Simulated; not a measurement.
Here is a job for the program.
Input:
```yaml
crystal:
  periodic: [false, false, false]
  atoms:
    - {symbol: O, position_ang: [-1.36177222, 0.59824745, 0.03514722]}
    - {symbol: Se, position_ang: [0.01589860, -0.31251358, -0.02617635]}
    - {symbol: O, position_ang: [1.29420317, 0.72993529, 0.07610225]}
basis:
  gaussian:
    orbitals: STO-3G
hamiltonian:
  xc: {name: B97M-V}
total_charge: -1
magnetization: {spin_polarized: true, initial_magnetization: 1}
accuracy: high
```

Task: What is the computed number of basis functions (B97M-V/STO-3G)?

Result: 28

Task: Give the total energy at the level B97M-V/STO-3G.

Result: -2522.7677 Eh

Task: What <S^2> does B97M-V/STO-3G give?

Result: 0.750

A gas-phase anion may not be bound at this level; its values then depend on the basis.
